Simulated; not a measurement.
Mulliken charges of `[CH3][Zn][Te][GeH2][F]` from ωB97M-V/def2-TZVPP (PBE0-D4/def2-TZVP geometry).

| atom | x (Å) | y (Å) | z (Å) | charge (e) |
| --- | --- | --- | --- | --- |
| C1 | -1.725 | -1.644 | -0.354 | -0.534 |
| Zn2 | -0.008 | -0.942 | 0.229 | 0.395 |
| Te3 | 2.321 | -0.496 | 1.142 | -0.253 |
| Ge4 | 1.673 | 1.781 | 0.297 | 0.382 |
| F5 | 0.038 | 1.437 | -0.338 | -0.394 |
| H6 | -1.600 | -2.581 | -0.900 | 0.119 |
| H7 | -2.375 | -1.827 | 0.504 | 0.120 |
| H8 | -2.208 | -0.916 | -1.009 | 0.128 |
| H9 | 1.441 | 2.873 | 1.353 | 0.019 |
| H10 | 2.442 | 2.313 | -0.923 | 0.019 |

Q: By hand: the dipole of these point charges (1 e Å = 4.8032 D).

A: Σ q r = (0.271, 0.200, 0.070) e Å, of length 0.344 e Å = 1.65 D.

Q: How does the dipole of the full density compare? (An estimate is asked.)

A: The calculation gave: (0.103, 0.122, 0.016) e Å, 0.77 D; the point charges give 2.14 times that, at 15° from its direction.

Point charges leave out the atoms' own dipoles, such as those of lone pairs, and Mulliken's split depends on the basis, so the two needn't agree.

Wall times of runs on this molecule (10 atoms): PBE0-D4/def2-TZVPP single point, 1.9 s; B97M-V/def2-TZVPP single point, 2.6 s; PBE0-D4/def2-TZVP relaxation, 21 s; PBE0-D4/def2-TZVP vibrational analysis, 82 s. They ran on one NVIDIA H100 GPU, with 2 threads of AMD EPYC 7R13. The hosts and some GPUs were shared, and the program was a development build.
